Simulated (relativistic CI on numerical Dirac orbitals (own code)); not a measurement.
Radial parameters of Mc LXXXIV

These numbers are calculated, not measured: Dirac-Coulomb-Breit CI, orbitals from a KLI potential per configuration, QED by a radiative potential, unscaled Slater integrals (own radial code, finite nucleus).

Slater integrals F^k, G^k are unscaled and averaged over j, outside the closed core [Ar] 3d10; ζ comes from projecting the Hamiltonian with its Breit term on Σ l·s of the shell.

- 4s2 4p2: F^2(4p,4p) = 451390, ζ(4p) = 6.0607e+06 cm⁻¹; <r>(4p) = 0.2163, <r^2>(4p) = 0.05361 (bohr units).
- 4s2 4p 4d: ζ(4p) = 6.0653e+06, F^2(4p,4d) = 447580, G^1(4p,4d) = 540490, G^3(4p,4d) = 346920, ζ(4d) = 627220 cm⁻¹; <r>(4p) = 0.2163, <r^2>(4p) = 0.05362, <r>(4d) = 0.2182, <r^2>(4d) = 0.05473 (bohr units).
- 4s 4p3: F^2(4p,4p) = 451420, G^1(4s,4p) = 577550, ζ(4p) = 6.057e+06 cm⁻¹; <r>(4s) = 0.2007, <r^2>(4s) = 0.04569, <r>(4p) = 0.2162, <r^2>(4p) = 0.0536 (bohr units).

Averages of the first 10 configurations, taken without configuration mixing, which lowers the lowest level and can move excited configurations by several eV; other configurations of the list can lie among them:

```json
{"Configuration": "4s2 4p2", "Parity": "even", "States": "15", "Average energy above the lowest level (eV)": "1498.7"}
{"Configuration": "4s2 4p 4d", "Parity": "odd", "States": "60", "Average energy above the lowest level (eV)": "2308.6"}
{"Configuration": "4s 4p3", "Parity": "odd", "States": "40", "Average energy above the lowest level (eV)": "2471.0"}
{"Configuration": "4s2 4d2", "Parity": "even", "States": "45", "Average energy above the lowest level (eV)": "3124.5"}
{"Configuration": "4s2 4p 4f", "Parity": "even", "States": "84", "Average energy above the lowest level (eV)": "2749.3"}
{"Configuration": "4p4", "Parity": "even", "States": "15", "Average energy above the lowest level (eV)": "3463.9"}
{"Configuration": "4s 4p2 4d", "Parity": "even", "States": "300", "Average energy above the lowest level (eV)": "3272.4"}
{"Configuration": "4s2 4f2", "Parity": "even", "States": "91", "Average energy above the lowest level (eV)": "4002.8"}
{"Configuration": "4s 4p2 4f", "Parity": "odd", "States": "420", "Average energy above the lowest level (eV)": "3713.1"}
{"Configuration": "4s2 4d 4f", "Parity": "odd", "States": "140", "Average energy above the lowest level (eV)": "3560.8"}
```

Timing: the run behind this took 1.6 s of wall time on one thread (processor not recorded).
